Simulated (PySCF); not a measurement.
**[NoOF]− at several levels of theory**

Computed with PySCF 2.14.0 (density fitting, no spin-orbit coupling) at the geometry relaxed with PBE0:

```xyz
3
[NoOF]− (singlet)
No   -0.0031    0.0000   -0.2942
O     1.6257    0.0000    0.7954
F    -1.7843    0.0000    0.8754
```

| level | basis | state | HOMO (eV) | gap (eV) | charge on No1 (e) | population of f-type functions on No1 (core shells left out) | dipole about the centre of mass (D) | largest force component (eV/Å) |
| --- | --- | --- | --- | --- | --- | --- | --- | --- |
| PBE0 | No Stuttgart RSC 1997 with ECP60, O def2-SVP, F def2-SVP | singlet | 0.20 | 1.15 | 0.27 | 13.85 | 6.24 | 0.01 |
| CAM-B3LYP | the same | singlet | -0.86 | 2.49 | 0.26 | 13.83 | 7.34 | 0.14 |
| PBE0 | No Stuttgart RSC 1997 with ECP60, O def2-TZVP, F def2-TZVP | singlet | 0.10 | 1.29 | 0.65 | 13.85 | 7.37 | 0.36 |

Charges are Mulliken's, which hang on the basis. The relaxation used the grid (50, 194), these runs (75, 302) or, all-electron (x2c bases, spin-free X2C Hamiltonian), (99, 590).

Task: What does r2SCAN with No Stuttgart RSC 1997 with ECP60, O def2-SVP, F def2-SVP give here?

Result: state singlet, HOMO (eV) 0.80, gap (eV) 0.27, charge on No1 (e) 0.21, population of f-type functions on No1 (core shells left out) 13.78, dipole about the centre of mass (D) 2.69, largest force component (eV/Å) 0.42. Time: 4.6 min on 2 threads of Arm Neoverse V2, on a shared host, from an already converged density.

In the first row's basis the gap widens with exact exchange: 0.3 eV for r2SCAN (none); 1.1 eV for PBE0 (a fixed share); 2.5 eV for CAM-B3LYP (rising or full at long range).

The gap of the closed shell is small, and it wasn't tested for a lower spin-broken solution at this geometry. No other spin state of this charge was computed.

Small gap, closed shell not tested for a spin-broken solution: r2SCAN, PBE0 (small-core/TZVP).

The highest filled level of some runs lies above zero, as often for anions with such functionals and bases.
